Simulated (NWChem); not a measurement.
Molecule: C$_{4}$H$_{16}$Al$_{2}$N$_{2}$; SMILES of its parts [CH3][Al]([CH3])[NH2].[CH3][Al]([CH3])[NH2]

```xyz
24

Al     0.0000     1.4470     0.0000
Al     0.0000    -1.4470     0.0000
N      0.0000     0.0000     1.3662
H     -0.8168     0.0000     1.9770
H      0.8168     0.0000     1.9770
C      1.7403     2.3917     0.0000
H      1.8554     3.0413    -0.8790
H      2.6015     1.7082     0.0000
H      1.8554     3.0413     0.8790
C     -1.7403     2.3917     0.0000
H     -1.8554     3.0413    -0.8790
H     -1.8554     3.0413     0.8790
H     -2.6015     1.7082     0.0000
N      0.0000     0.0000    -1.3662
H     -0.8168     0.0000    -1.9770
H      0.8168     0.0000    -1.9770
C      1.7403    -2.3917     0.0000
H      1.8554    -3.0413    -0.8790
H      1.8554    -3.0413     0.8790
H      2.6015    -1.7082     0.0000
C     -1.7403    -2.3917     0.0000
H     -1.8554    -3.0413    -0.8790
H     -2.6015    -1.7082     0.0000
H     -1.8554    -3.0413     0.8790
```
Atoms are numbered in this order, from 1.

Results from NWChem. All runs use the structure optimised with B3LYP/6-31G* (spherical d). Not confirmed as a minimum by frequencies.

Problem. What does the run give for B3LYP/cc-pVDZ? Quantities: highest occupied level (eV); orbital gap (eV).

Solution. 
```yaml
highest occupied level (eV): -6.95
orbital gap (eV): 7.48
```
